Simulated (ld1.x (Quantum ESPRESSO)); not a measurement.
# How hard is this Zn (Z = 30) TM potential?

| Quantity | Value |
| --- | --- |
| Element | Zn |
| Generator | ld1.x (Quantum ESPRESSO) 7.5 |
| Type | norm-conserving Troullier–Martins (Kleinman–Bylander form) |
| Functional | LDA (PZ) |
| Relativity | non-relativistic |
| Frozen core | [Ne] |
| Valence charge | 20 |
| Reference configuration | 3s2 3p6 3d10 4s1 4p0 (charge +1) |
| Partial waves | 3s (bound): rc 0.80 bohr; 3p (bound): rc 0.95 bohr; 3d (bound): rc 1.00 bohr |
| Local potential | all-electron potential smoothed inside 0.95 bohr (lloc = -1) |
| Core correction | none |

Occupied shells without a wave of their own: 4s. They enter only through the test configuration that unscreens the potential.

The pseudo-atom Hamiltonian at the reference potential is diagonalised in spherical Bessel functions j_l(qr) that vanish at 20 bohr, with q² up to the cutoff. All-electron valence levels (Ry): 3s -9.8549, 4s -1.0328, 3p -6.7541, 4p -0.5863, 3d -1.5024.

Q: How do the lowest levels (Ry) of each channel move with the cutoff, and are there ghosts?

A:

```
cutoff (Ry)     s #1     s #2     p #1     p #2     d #1     f #1  Σ f·Δε (mRy)
          8  -7.7684  -0.8096  -2.0317  -0.3199  -0.2055  -0.0484       45703.9
         18  -9.0494  -0.9635  -4.0414  -0.4431  -0.2235  -0.0484       30750.9
         35  -9.1348  -0.9737  -5.9767  -0.5411  -0.2507  -0.0484       18685.3
         55  -9.4961  -1.0001  -6.5998  -0.5766  -0.3188  -0.0484       13516.5
         90  -9.7987  -1.0265  -6.7508  -0.5881  -0.7112  -0.0484        8055.3
        140  -9.8274  -1.0293  -6.7537  -0.5886  -1.3586  -0.0484        1503.9
        230  -9.8519  -1.0317  -6.7544  -0.5886  -1.5022  -0.0484          12.4
        400  -9.8550  -1.0320  -6.7545  -0.5886  -1.5027  -0.0484           0.0
```

Result: no extra level below or beside the all-electron valence levels (s, p, d, f tested); 10 mRy is reached at 260 Ry and 1 mRy at over 300 Ry.

Cost: the run behind this took 1.4 s (wall time) on one thread (processor not recorded).
